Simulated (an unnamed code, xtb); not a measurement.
One start, two levels: H3O4Si (intended: SMILES [O][Si](O)(O)O), bond O4-H7 stretched by 0.5 A.

```xyz
8

O     -0.4185    -0.1202     1.6973
Si    -0.0570    -0.1481     0.1516
O      0.9009    -1.3301    -0.3885
O     -1.2239     0.0753    -0.9435
O      0.8491     1.2414     0.3084
H      0.5475    -1.9932    -0.9736
H     -2.2340     1.0911    -0.6994
H      1.6358     1.1839     0.8483
```
Charge 0, spin multiplicity 2.

With GFN2-xTB in xtb 6.7.1 the first stationary point (minimum) lies 2.14 eV below the start; the intended bonds are there; point group C1.

Task: What does PBE0/def2-TZVP, unrestricted as run in the unnamed code give from the same start?

Result: The same connectivity: the first stationary point (minimum) lies 2.79 eV below the start; the intended bonds are there; point group C1.
Bond lengths (Å): O1–Si2 1.656, Si2–O3 1.622, Si2–O4 1.624, Si2–O5 1.631, O3–H6 0.959, O4–H7 0.958, O5–H8 0.959; angles (°): O1–Si2–O3 107.0, O1–Si2–O4 116.5, O1–Si2–O5 102.2, O3–Si2–O4 106.6, O3–Si2–O5 116.6, O4–Si2–O5 108.2, Si2–O3–H6 116.9, Si2–O4–H7 118.2, Si2–O5–H8 117.6. GFN2-xTB: This xTB method has no spin polarisation; the multiplicity only sets the occupations.
PBE0: <S²> = 0.75. Bonds are judged by distance (1.2 times the sum of covalent radii, 1.32 for bridging hydrogen, 1.5 where pieces are held stiffly; atoms across a flat four-ring of two O, N, S or halogen bridges, and doubly bridged s-block atoms, are not joined).
